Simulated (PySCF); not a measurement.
Exact simulation of a proton spin system

Molecule: SMILES Fc1ccccc1F, C₆H₄F₂.

Bonds (- single, = double, # triple, : aromatic): F1-C2 1.328 Å, C2:C3 1.388 Å, C3:C4 1.395 Å, C4:C5 1.393 Å, C5:C6 1.395 Å, C6:C7 1.388 Å, C7-F8 1.327 Å, C7:C2 1.396 Å. C3 carries H9; C4 carries H10; C5 carries H11; C6 carries H12.

One averaged value for each set of equivalent atoms, non-relativistic Hamiltonian, gas phase, one computed conformer. Geometry: PBE0-D3(BJ)/def2-SVP; spin–spin couplings from B3LYP/pcJ-1 (spin–dipole term only in couplings to heteroatoms); GIAO PBE0/pcSseg-1 shieldings; PySCF.

Scale: TMS for ¹H (31.27 ppm) (reference shieldings calculated alike).

Shifts (ppm): F1/F8 -139.4, H9/H12 7.26, H10/H11 7.18.
Couplings (Hz): F1–F8: -13.1; F1–H9, F8–H12: 10.8; F1–H10, F8–H11: 3.9; F1–H11, F8–H10: -1.6; F1–H12, F8–H9: 8.0; H9–H10, H11–H12: 9.2; H9–H11, H10–H12: 1.3; H9–H12: 0.2; H10–H11: 8.4.

The 6-spin Hamiltonian (Zeeman plus full scalar coupling among like nuclei) was diagonalised exactly; lines are Lorentzian, 0.7 Hz wide, and the maxima above 3 % are listed with the tallest set to 100.

(1) Give the ¹H peak list of this spin system at 80 MHz.

(2) And at 400 MHz?

(3) Among coupled protons with different shifts, which pair is furthest from first order, and how does the field change that?

Answers

(1) 
δ in ppm (height): 7.463 (7), 7.421 (5), 7.409 (6), 7.388 (7), 7.366 (12), 7.333 (18), 7.326 (20), 7.287 (17), 7.231 (84), 7.216 (58), 7.206 (47), 7.184 (19), 7.173 (19), 7.154 (100), 7.109 (10), 7.083 (3), 7.067 (3)

(2) 
| Hz | ppm | height |
| --- | --- | --- |
| 2923.9 | 7.310 | 3 |
| 2923.6 | 7.309 | 4 |
| 2919.2 | 7.298 | 34 |
| 2917.5 | 7.294 | 4 |
| 2915.5 | 7.289 | 39 |
| 2913.9 | 7.285 | 12 |
| 2912.6 | 7.281 | 33 |
| 2912.2 | 7.281 | 33 |
| 2910.0 | 7.275 | 59 |
| 2908.7 | 7.272 | 59 |
| 2906.5 | 7.266 | 39 |
| 2906.1 | 7.265 | 39 |
| 2905.7 | 7.264 | 36 |
| 2904.0 | 7.260 | 41 |
| 2902.9 | 7.257 | 61 |
| 2900.8 | 7.252 | 36 |
| 2899.4 | 7.248 | 100 |
| 2897.1 | 7.243 | 37 |
| 2895.8 | 7.240 | 20 |
| 2895.2 | 7.238 | 18 |
| 2894.5 | 7.236 | 28 |
| 2893.5 | 7.234 | 28 |
| 2890.4 | 7.226 | 49 |
| 2890.1 | 7.225 | 50 |
| 2885.9 | 7.215 | 15 |
| 2882.5 | 7.206 | 20 |
| 2881.1 | 7.203 | 17 |
| 2880.1 | 7.200 | 22 |
| 2879.7 | 7.199 | 23 |
| 2877.8 | 7.194 | 87 |
| 2875.5 | 7.189 | 98 |
| 2874.0 | 7.185 | 67 |
| 2871.1 | 7.178 | 97 |
| 2869.0 | 7.172 | 50 |
| 2868.5 | 7.171 | 50 |
| 2867.4 | 7.168 | 59 |
| 2866.2 | 7.166 | 36 |
| 2864.7 | 7.162 | 44 |
| 2862.7 | 7.157 | 9 |
| 2860.0 | 7.150 | 5 |

(3) H9 and H10: Δν/J is about 0.7 at 80 MHz (strongly coupled) and 3.5 at 400 MHz (strongly coupled). J in Hz doesn't depend on the field, while Δν in Hz grows in proportion to it. The system also holds chemically equivalent protons that couple differently to a partner (AA′BB′ or AA′XX′ type), and that part stays second order at any field.

Unscaled 3J(H,H) at this level run about 9 % above measured values.

Wall times with 12 atoms in the input: PBE0/pcSseg-1 NMR shielding, 15 s; B3LYP/pcJ-1 indirect spin-spin coupling, 31 s. They ran on one thread (processor not recorded). The times give a sense of scale, and aren't a controlled comparison.
